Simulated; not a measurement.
Input:
A basis named .json is the Basis Set Exchange file of that set.

Input:
```yaml
crystal:
  periodic: [false, false, false]
  atoms:
    - {symbol: Ge, position_ang: [0.00474138, -0.00523011, 0.31730898]}
    - {symbol: F, position_ang: [0.69536119, 1.27057939, -0.55383190]}
    - {symbol: F, position_ang: [-0.71221944, -1.25198345, -0.57437779]}
basis:
  gaussian:
    orbitals: aug-cc-pVTZ
    fitting: {mean_field: def2-universal-jkfit, correlation: aug-cc-pVTZ-RIFIT.json}
total_charge: 1
magnetization: {spin_polarized: true, initial_magnetization: 1}
correlation: {method: mp2, electrons: outside_noble_gas}
```

### Question
Predict the final energy.

### Answer
-2274.65642 Eh (RI-MP2/aug-cc-pVTZ). The basis has 151 functions.
